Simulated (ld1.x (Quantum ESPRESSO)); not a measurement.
# plutonium (Pu), ultrasoft: configuration errors across variants

```
Element                 : Pu
Generator               : ld1.x (Quantum ESPRESSO) 7.5
Type                    : ultrasoft
Functional              : PBE
Relativity              : scalar-relativistic
Frozen core             : [Xe] 4f14 5d10
Valence charge          : 16
Reference configuration : 5f6 6s2 6p6 6d1 7s1 7p0
Partial waves           : 6s (bound): rcut 2.15, rcutus 2.30 bohr; 7s (bound): rcut 2.15, rcutus 2.30 bohr; 6p (bound): rcut 2.45, rcutus 2.80 bohr; 7p (bound, empty): rcut 2.45, rcutus 2.80 bohr; 6d (bound): rcut 3.95, rcutus 4.30 bohr; 6d channel at 4.05 Ry: rcut 3.95, rcutus 4.30 bohr; 5f (bound): rcut 1.15, rcutus 1.60 bohr; 5f channel at 2.05 Ry: rcut 1.15, rcutus 1.60 bohr
Local potential         : all-electron potential smoothed inside 2.40 bohr (lloc = -1)
Core correction         : none
Augmentation charge     : PSQ, radius 0.95 bohr
```

All-electron excitation energies from the reference (eV): (1) 5f6 6s2 6p6 6d0 7s2 7p0 -2.561; (2) 5f6 6s2 6p6 6d0 7s1 7p0 3.766; (3) 5f6 6s2 6p6 6d0 7s0 7p0 15.487.

The overlap operator is not positive definite (basis up to 400 Ry) in “base”, “waves 6s (bound): rcut 2.15, rcutus 2.92 bohr; 7s (bound): rcut 2.15, rcutus 2.92 bohr”, “local potential all-electron potential smoothed inside 2.22 bohr (lloc = -1)”, “wave 5f channel at 2.05 Ry: rcut 1.15, rcutus 1.60 bohr becomes 5f channel at 0.55 Ry: rcut 1.15, rcutus 1.60 bohr”, “core correction a·sin(br)/r model core inside 0.78 bohr”. Such files are unfit for use, however small their errors in these radial tests.

4 further variants failed, have other tests or another functional or relativity, and are left out.

Errors AE − PS in meV (a dash: test not solved or not reliable):

| change | (1) | (2) | (3) | bound ghosts |
| --- | --- | --- | --- | --- |
| base | +483 | +428 | +349 | not determined (overlap not positive) |
| waves 6s (bound): rcut 2.15, rcutus 2.92 bohr; 7s (bound): rcut 2.15, rcutus 2.92 bohr | – | – | – | not determined (overlap not positive) |
| local potential all-electron potential smoothed inside 2.22 bohr (lloc = -1) | +484 | +429 | +350 | not determined (overlap not positive) |
| wave 5f channel at 2.05 Ry: rcut 1.15, rcutus 1.60 bohr becomes 5f channel at 0.55 Ry: rcut 1.15, rcutus 1.60 bohr | +475 | +421 | +343 | not determined (overlap not positive) |
| core correction a·sin(br)/r model core inside 0.78 bohr | -278 | -251 | -213 | not determined (overlap not positive) |

Task: Give the same row for: local potential all-electron potential smoothed inside 3.65 bohr (lloc = -1).

Result: +467, +412, +336; bound ghosts: none.

Cost: 6 timed runs behind this took 1.9 to 2.6 s of wall time each (median 2.6 s), on one thread (processor not recorded).
